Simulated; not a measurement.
Consider the ligand exchange at the Al–C bond: `N=[CH][AlH][F]` + PH₃ → `[F][AlH][PH2]` + `C=N`.

Calculated with an electronic-structure code (gas phase, PBE0-D4/def2-TZVP geometries, no zero-point term in ΔE). CCSD(T)/CBS is the MP2 limit (def2-TZVPP, def2-QZVPP) plus CCSD(T) − MP2 in def2-TZVPP, frozen cores. This one scheme is used for every species. DFT in def2-TZVPP. Each species was taken in one conformer, which may not be the lowest.

Problem. Is it downhill or uphill in electronic energy at CCSD(T)/CBS, and by how much? (An estimate is asked.)

Solution. Computed: Downhill: ΔE = -14.2 kcal/mol.

Problem. What do these levels give: ωB97M-V, B2PLYP, PBE-QIDH, PBE, MP2/def2-SVP, CCSD(T)/def2-SVP? (An estimate is asked.)

Solution. Computed: ωB97M-V -13.1, B2PLYP -13.4, PBE-QIDH -15.1, PBE -14.7, MP2/def2-SVP -12.9, CCSD(T)/def2-SVP -12.5 kcal/mol.

Largest T1 diagnostic among the species: 0.014.

Leaving LDA and LC-ωPBE aside and taking each functional with its dispersion term where it has one, the values, not all of them listed here, spread over 2.8 kcal/mol, from HSE06-D4 to BLYP-D4. From BLYP to BHLYP (50 % exact exchange), in def2-TZVPP and without D4, ΔE moves by −0.9 kcal/mol.

Wall times of runs on species here (4 to 7 atoms): CCSD(T)/def2-SVP single point (4 runs), 0.2 to 6.5 s each; MP2/def2-QZVPP single point (2 runs), 6.5 to 39 s each. They ran on 2 threads of Intel Xeon at 2.5 GHz or Intel Xeon at 2.6 GHz (where recorded). Some hosts were shared with other jobs. The program was a development build.
